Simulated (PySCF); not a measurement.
C7H13NSi.
Atom-mapped SMILES: `[CH3:1]/[N:2]=[CH:3]\[CH2:4]/[C:5]([CH3:6])=[C:7]1/[CH2:8][SiH2:9]1`

NICS is the negative of the GIAO shielding at a point without a nucleus: at the ring centre (0) and 1 Å above and below it (1); zz is the component along the ring normal. Level: GIAO PBE0/pcSseg-1 (PySCF, non-relativistic, gas phase) on the GFN2-xTB geometry, one conformer.

Ring bond lengths (Å), with Mayer bond orders in brackets: C7–C8 1.507 (0.95), C8–Si9 1.900 (0.94), Si9–C7 1.849 (0.99).

Task: What do the NICS probes read (ppm)?

Result: 
```
     ring                                              type  NICS(0)  NICS(1), two faces  NICS(1)zz, two faces  rms pucker (Å)  centre to ring atoms, mean (Å)
C7–C8–Si9  3-membered ring with Si; formal bonds all single    -17.4         -7.2 / -7.2         -13.0 / -13.1            0.00                            1.01
```

Task: What can be read from them?

Result: 
- C7–C8–Si9: mean NICS(1)zz -13.1 ppm, shielded. C8, Si9 have four or more neighbours; no verdict on aromaticity is drawn. NICS(0) lies 10 ppm below the mean NICS(1).

Task: At the second NICS(1) probe listed for ring C7–C8–Si9, 1 Å off the ring, how large is the induced field along the normal in 14.1 T applied along it?

Result: NICSzz × B0 = -13.1 ppm × 14.1 T = -185 μT, against the applied field.

Task: List the ring angles and the Hirshfeld charges of the ring atoms.

Result: 
- C7–C8–Si9: C7 68.1° (-0.113 e), C8 64.5° (-0.171 e), Si9 47.4° (+0.302 e); sum 180.0° against 180° for a flat convex ring.

Task: What are the shieldings of the ring atoms and their hydrogens in the same run (means over atoms taken as equivalent)?

Result: 
```json
{"atoms": "C7", "environment": "fully substituted alkene carbon", "σ isotropic (ppm)": "56.6"}
{"atoms": "C8", "environment": "sp3 carbon bound to silicon", "σ isotropic (ppm)": "186.4"}
{"atoms": "Si9", "environment": "SiH2 silicon", "σ isotropic (ppm)": "493.8"}
{"atoms": "H on C8 (×2)", "environment": "methylene hydrogen", "σ isotropic (ppm)": "30.53"}
{"atoms": "H on Si9 (×2)", "environment": "Si–H hydrogen", "σ isotropic (ppm)": "28.45"}
```

Conformer computed: `[CH3:1]/[N:2]=[CH:3]\[CH2:4]/[C:5]([CH3:6])=[C:7]1/[CH2:8][SiH2:9]1`: N2–C3–C4–C5 -168°, C3–C4–C5–C6 75°.

Run time: the PBE0/pcSseg-1 NMR shielding run behind this (22 atoms in its input) took 1.7 min on one thread of Arm Neoverse N1, with a peak memory of 1.1 GiB. The host was shared with other jobs, which can slow a run.
